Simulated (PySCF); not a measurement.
2-hydroxy-3H-oxaborole (C3H5BO2), SMILES C1C=COB1O. Heavy atoms are numbered as in [OH:1][B:2]1[CH2:3][CH:4]=[CH:5][O:6]1. Hydrogens are named by the atom that carries them.

The structure is a stationary point at PBE-D3(BJ)/def2-SVP. Other conformers were not sampled.

Method: PBE/def2-TZVP (PySCF).

ESP charges are fitted to the potential on shells at 1.4 to 2.0 van der Waals radii. Atomic charges (e), one atom of each kind:

| atom | IAO | meta-Löwdin | Mulliken | Löwdin | ESP fit |
|---|---|---|---|---|---|
| O1 (OH) | -0.50 | -0.47 | ___ | 0.21 | -0.60 |
| B2 | 0.49 | 0.41 | ___ | -0.83 | 0.54 |
| C3 (CH2) | -0.46 | -0.36 | -0.30 | -0.20 | -0.20 |
| C4 (CH) | -0.22 | -0.19 | ___ | -0.19 | -0.18 |
| C5 (CH) | 0.03 | 0.06 | 0.02 | -0.21 | -0.16 |
| O6 | -0.36 | -0.33 | -0.23 | 0.39 | -0.23 |
| H on O1 | 0.37 | 0.36 | 0.32 | 0.22 | 0.39 |
| H on C3 | 0.16 | 0.13 | ___ | 0.17 | 0.07 |
| H on C4 | 0.16 | 0.13 | ___ | 0.14 | 0.12 |
| H on C5 | 0.16 | 0.13 | 0.12 | 0.13 | 0.18 |

**Question.** Complete the blanks. (An estimate is asked for; the answer gives what the named calculation found.)

**Answer.** 
- O1 (OH), Mulliken: -0.36
- B2, Mulliken: 0.27
- C4 (CH), Mulliken: -0.19
- H on C3, Mulliken: 0.12
- H on C4, Mulliken: 0.11

Computed Mayer and Wiberg (Löwdin basis) orders of the bonds:
```csv
bond,Mayer,Wiberg
O1–B2,1.40,2.02
B2–C3,1.05,1.16
C3–C4,1.02,1.19
C4–C5,1.83,1.99
B2–O6,1.18,1.68
C5–O6,1.04,1.44
```
